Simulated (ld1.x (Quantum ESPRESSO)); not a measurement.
The numbers below are computed, except where a source is named.
**Hardness and transferability of assorted potentials**

Generated with ld1.x 7.5 (TM, RRKJ, ultrasoft, PAW), atompaw 4.2 or ONCVPSP 4.0.1. The cutoff is in Ry: for ld1.x and atompaw files where the sum of valence levels is converged to 10 mRy in a Bessel basis, for ONCV files where the hardest occupied wave has 1 mHa per electron of residual kinetic energy. The error is the largest all-electron minus pseudo excitation energy over each file’s own test configurations (ionisations up to +4, promotions, holes and added fractions of an electron), all of which were solved. The labels leave out finer settings (local radius, basis sizes, second energies), which also bear on the numbers. Spin-polarised tests are not counted. The rows are a selection from randomly drawn settings: files with unsolved tests, undetermined cutoffs or missed reference levels are left out.

A true bound ghost makes a file unfit for plane-wave use even where its test errors are small: the radial tests pick states by their node count and pass the ghost by.

| element | potential | cutoff (Ry) | largest error (meV) | bound ghosts |
| --- | --- | --- | --- | --- |
| Rb | TM semilocal, LDA (PZ), scalar-relativistic, rc 2.35/1.75/4.20 (spd), local d, core correction no, reference 4s2 4p6 4d1 5s0 5p0 | 30 | +1022 | none |
| Tl | TM, PBE, fully relativistic, rc 1.50/2.45/1.90 (spd), local s, core correction yes, reference 5d10 6s2 6p0 | 80 | -140 | none |
| Po | TM, LDA (PZ), scalar-relativistic, rc 1.95/2.20/1.70 (spd), local s, core correction no, reference 6s2 6p4 | 30 | +223 | d |

Question: Fill in the row for Au: TM, PBEsol, scalar-relativistic, rc 2.40/3.30/2.35 (spd), local smoothed, core correction yes, reference 5d10 6s1 6p0.

Answer: cutoff 40 Ry, largest error -855 meV, bound ghosts: none.

Question: Fill in the row for Cl: TM, PBE, scalar-relativistic, rc 0.90/1.52/1.10 (spd), local p, core correction no, reference 3s2 3p4.

Answer: cutoff 110 Ry, largest error +233 meV, bound ghosts: none.

Run times: 5 timed runs behind this took 1 to 2.5 s of wall time each (median 2 s), on one thread (processor not recorded).
